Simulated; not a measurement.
Task: Name a neutral molecule of C, Se and H with HOMO–LUMO gap (ωB97M-V/def2-TZVPP) between 9.65 and 9.95 eV and HOMO–LUMO gap (PBE/def2-TZVPP) between 3.40 and 3.70 eV (PBE0-D4/def2-TZVP geometry).

Result: `C1C[Se]C1` (9.73 eV, 3.55 eV). Other molecules can fit too; these were computed, each in one conformer that needn't be the lowest.

Wall-clock time of a run on this molecule: PBE0-D4/def2-TZVP relaxation, 51 s. It ran on 4 threads of Arm Neoverse V1. Shared host; development build.
